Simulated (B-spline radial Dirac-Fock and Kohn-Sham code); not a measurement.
**Binding energies of Fm²²⁺**

System: fermium as Fm²²⁺, [Xe] 4f14 5d10; nuclear rms radius 5.8852 fm (A = 257).

Input file task.json (cfg lists n, l and occupation; rrms is the nuclear radius in fm):

```json
{"items": [{
  "Z": 100,
  "q": 22,
  "cfg": [[1, 0, 2], [2, 0, 2], [2, 1, 6], [3, 0, 2], [3, 1, 6], [3, 2, 10], [4, 0, 2], [4, 1, 6], [4, 2, 10], [4, 3, 14], [5, 0, 2], [5, 1, 6], [5, 2, 10]],
  "A": 257,
  "rrms": 5.8852,
  "do": ["binding"]
}]}
```

Launch: `python xray_run.py task.json out`

Model: relaxed Dirac-Fock hole states (ΔSCF) with Breit and QED corrections and a finite nucleus. Program: an atomic code on a B-spline grid. Electron correlation is not included. Energies are counted from the vacuum level.

All terms are in eV, carry their sign (relaxation lowers the binding energy) and add up to the binding energy; ⟨r⟩ is the mean radius of the orbital in the initial state.

| subshell | −ε (Koopmans) | relaxation | Gaunt | retardation | self-energy | vacuum polarisation | binding energy | ⟨r⟩ (bohr) |
| --- | --- | --- | --- | --- | --- | --- | --- | --- |
| K (1s) | 143549.5 | -102.62 | -714.91 | 69.71 | -483.83 | 137.64 | 142455.5 | 0.012 |
| L1 (2s) | 28322.9 | -57.08 | -91.44 | 7.39 | -84.08 | 23.44 | 28121.1 | 0.049 |
| L2 (2p1/2) | 27387.8 | -63.64 | -152.80 | 13.44 | -11.25 | 3.77 | 27177.3 | 0.040 |
| L3 (2p3/2) | 21536.4 | -55.60 | -92.13 | 23.06 | -7.86 | -0.65 | 21403.2 | 0.051 |
| M1 (3s) | 7812.7 | -28.54 | -19.00 | 1.61 | -19.78 | 5.58 | 7752.5 | 0.129 |
| M2 (3p1/2) | 7384.5 | -30.37 | -31.23 | 2.18 | -3.20 | 1.00 | 7322.9 | 0.121 |
| M3 (3p3/2) | 5994.2 | -26.09 | -18.35 | 4.82 | -2.18 | -0.20 | 5952.2 | 0.141 |
| M4 (3d3/2) | 5333.7 | -30.05 | -13.89 | 1.41 | 1.13 | -0.23 | 5292.1 | 0.121 |
| M5 (3d5/2) | 5068.5 | -28.70 | -9.87 | 1.54 | 0.48 | -0.21 | 5031.8 | 0.127 |
| N1 (4s) | 2504.2 | -9.80 | -4.77 | 0.42 | -5.47 | 1.56 | 2486.1 | 0.278 |
| N2 (4p1/2) | 2304.8 | -10.07 | -7.83 | 0.53 | -0.79 | 0.27 | 2286.9 | 0.276 |
| N3 (4p3/2) | 1920.9 | -8.08 | -4.20 | 1.23 | -0.53 | -0.07 | 1909.3 | 0.313 |
| N4 (4d3/2) | 1607.7 | -8.52 | -2.63 | 0.24 | 0.34 | -0.07 | 1597.1 | 0.306 |
| N5 (4d5/2) | 1539.0 | -7.97 | -1.64 | 0.28 | 0.17 | -0.07 | 1529.8 | 0.317 |
| N6 (4f5/2) | 1125.9 | -9.10 | -0.29 | -0.08 | 0.32 | -0.05 | 1116.7 | 0.299 |
| N7 (4f7/2) | 1107.0 | -8.80 | 0.18 | -0.07 | 0.25 | -0.05 | 1098.5 | 0.304 |
| O1 (5s) | 962.8 | -1.79 | -1.33 | 0.12 | -1.54 | 0.44 | 958.7 | 0.559 |
| O2 (5p1/2) | 876.3 | -1.74 | -2.07 | 0.14 | -0.20 | 0.07 | 872.5 | 0.572 |
| O3 (5p3/2) | 770.1 | -1.28 | -1.09 | 0.34 | -0.13 | -0.02 | 767.9 | 0.637 |
| O4 (5d3/2) | 635.1 | -1.16 | -0.57 | 0.06 | 0.10 | -0.02 | 633.5 | 0.673 |
| O5 (5d5/2) | 617.7 | -1.04 | -0.34 | 0.07 | 0.05 | -0.02 | 616.4 | 0.693 |

For the deepest level, K (1s), the Breit terms make up -0.453 % of the binding energy, QED -0.243 % and orbital relaxation -0.072 %.

Going to the tabulated ground configuration of the next ion removes an electron from O5 (5d5/2), computed at 616.4 eV. NIST lists 616 ± 4 eV as the ionisation energy of this species (theoretical), -0.41 eV from the computed value, within the stated uncertainty.
